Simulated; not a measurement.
A set of 12 reactions (ligand exchange), with CCSD(T)/CBS values in kJ/mol:

```
                                                                       reaction      ΔE
                  `BN([SiH3])[SiH2]Cl` + `BNCC` → `BN(B)CC` + `[SiH3]N[SiH2]Cl`    20.8
                                  `BC([SiH3])Br` + `NBO` → `NBO[SiH3]` + `BCBr`   -95.1
             `O/C(S)=[CH]\[GeH3]` + `C[SiH2]O` → `C[SiH2][O][GeH3]` + `C=C(O)S`   -40.1
         `B[O][AlH][CH2]S` + `O[SiH](S)Cl` → `BO[SiH](S)Cl` + `[OH][AlH][CH2]S`     8.4
                              `C[SiH2]CSS` + `[AsH3]` → `C[SiH2][AsH2]` + `CSS`   -33.4
                        `C=[CH][Al]([F])[F]` + HCl → `[F][Al]([F])[Cl]` + `C=C`  -139.4
                               `CNB(F)[SiH3]` + CH₃SH → `CSB(F)[SiH3]` + CH₃NH₂    55.7
                       `N[AsH][SiH3]` + `NC(O)=S` → `OC(=S)N[SiH3]` + `N[AsH2]`   -30.7
      `C[N](C)[W]([OH])(=[S])=[S]` + CH₃OH → `C[O][W](=[S])(=[S])[N](C)C` + H₂O   -17.7
                         `FB(F)[Si](F)(F)F` + `CCO` → `CCOB(F)F` + `F[SiH](F)F`  -170.8
        `C=C=C([SiH3])[SiH3]` + `OC(O)(O)O` → `OC(O)(O)O[SiH3]` + `C=C=C[SiH3]`   -61.7
`N[Si](N)([SiH3])Cl` + `[CH3][AlH][SH]` → `[CH3][AlH][S][SiH3]` + `N[SiH](N)Cl`   -68.0
```

Calculated with an electronic-structure code (gas phase, PBE0-D4/def2-TZVP geometries, no zero-point term in ΔE). CBS: MP2 limit from def2 TZ/QZ plus the TZ coupled-cluster correction, frozen cores. This one scheme is used for every species. Functionals use def2-TZVPP. def2 core potentials past Kr. For As, Br, Ge, W outer-core shells are correlated without core-valence functions, which leaves a few kJ/mol of doubt a bond. Scalar relativity is left out up to krypton. One conformer a species, not always the lowest. Close contacts that the SMILES don't draw, and that count in the energies: Br···B 2.32 Å in `BCBr`.

Question: Give the mean, mean absolute and largest difference (level minus CCSD(T)/CBS, kJ/mol) for: PBE-D4, PBE0-D4, ωB97X-V, ωB97M-V, PBE, r2SCAN, PBE0, MP2/def2-TZVPP, CCSD/def2-TZVPP, CCSD(T)/def2-TZVPP, HF/def2-QZVPP, SCS-MP2/def2-QZVPP, HF/CBS(def2), CCSD/CBS(def2). (An estimate is asked.)

Answer: the program gave:
| level | mean | mean absolute | largest |
| --- | --- | --- | --- |
| PBE-D4 | 7.6 | 9.1 | 20.2 |
| PBE0-D4 | 5.0 | 5.9 | 11.6 |
| ωB97X-V | 1.6 | 2.6 | 5.5 |
| ωB97M-V | 1.2 | 2.0 | 5.5 |
| PBE | 7.3 | 9.2 | 20.1 |
| r2SCAN | 1.3 | 2.8 | 7.4 |
| PBE0 | 4.7 | 6.1 | 12.9 |
| MP2/def2-TZVPP | -1.8 | 2.8 | -7.8 |
| CCSD/def2-TZVPP | -0.4 | 2.3 | 5.2 |
| CCSD(T)/def2-TZVPP | 0.3 | 1.5 | 3.5 |
| HF/def2-QZVPP | -7.7 | 12.3 | -26.3 |
| SCS-MP2/def2-QZVPP | -3.0 | 3.3 | -8.0 |
| HF/CBS(def2) | -7.8 | 12.4 | -26.6 |
| CCSD/CBS(def2) | -0.7 | 1.8 | 3.4 |

The largest T1 diagnostic in the set is 0.021, for `C[N](C)[W]([OH])(=[S])=[S]` (customary mark 0.02).

CCSD(T)/CBS is a level of theory with its own doubt, and the functionals carry their triple-zeta basis error, so these figures describe this set and don't rank the functionals.

Wall times of runs on species here (2 to 17 atoms): PBE-D4/def2-TZVPP single point (48 runs), 0.25 to 8 s each on 2 to 4 threads, plus one NVIDIA H100 GPU for 2 of the runs; B97M-V/def2-TZVPP single point (39 runs), 0.55 to 19 s each on 2 to 4 threads, plus one NVIDIA H100 GPU for 2 of the runs; wB97M-V/def2-TZVPP single point (48 runs), 0.55 to 20 s each on 2 to 4 threads, plus one NVIDIA H100 GPU for 2 of the runs; CCSD(T)/def2-QZVPP single point (10 runs), 0.95 s to 2.5 min each on 2 to 4 threads, plus one NVIDIA H100 GPU for 4 of the runs; PBE0-D4/def2-TZVP relaxation (48 runs), 0.65 s to 1.7 min each on 2 to 4 threads, plus one NVIDIA H100 GPU for 2 of the runs; PBE0-D4/def2-TZVP vibrational analysis (38 runs), 0.8 s to 4.5 min each on 2 to 4 threads, plus one NVIDIA H100 GPU for one of the runs. They ran on various AMD EPYC, Arm Neoverse and Intel Xeon processors (where recorded). Some hosts and some GPUs were shared with other jobs. The program was a development build.
